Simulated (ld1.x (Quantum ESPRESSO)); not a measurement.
**lutetium (Lu): TM pseudisation with PBE, scalar-relativistic reference atom.**

- Element: lutetium (Lu)
- Generator: ld1.x (Quantum ESPRESSO) 7.5
- Type: norm-conserving Troullier–Martins (Kleinman–Bylander form)
- Functional: PBE
- Relativity: scalar-relativistic
- Frozen core: [Xe]
- Valence charge: 17
- Reference configuration: 4f14 5d1 6s0 6p0 (charge +2)
- Partial waves: 6s (bound, empty): rc 2.60 bohr; 6p (bound, empty): rc 2.75 bohr; 4f (bound): rc 0.85 bohr; 5d (bound): rc 2.55 bohr
- Local potential: the d channel
- Core correction: Bessel-smoothed model core, default radius (core density twice the valence density)

All-electron outer shells of the reference configuration (PBE, scalar-relativistic, ld1.x):

```csv
shell,level (eV),outermost node (bohr),outermost maximum (bohr)
5s,-75.77,0.57,1.04
5p,-46.33,0.61,1.19
4f,-24.31,–,0.47
6s,-16.48,1.40,2.79
5d,-15.06,0.68,1.73
6p,-11.40,1.68,3.49
```

What the tests gave:

```
Ghost test          : ghost states, extra bound levels that the all-electron valence spectrum of the same l lacks: s at -42.8 eV, p at -12.7 eV; a true bound ghost makes a file unfit for plane-wave use (spherical-Bessel basis up to 400 Ry, 20 bohr box)
Configuration tests : 3 of 7 tests not solved or not reliable; not counted: 4f14 5d1 6s0 6p1 (solver errors, printed error -3901 eV)
```

Generation and tests took about 3.2 s on one core of a shared server CPU.
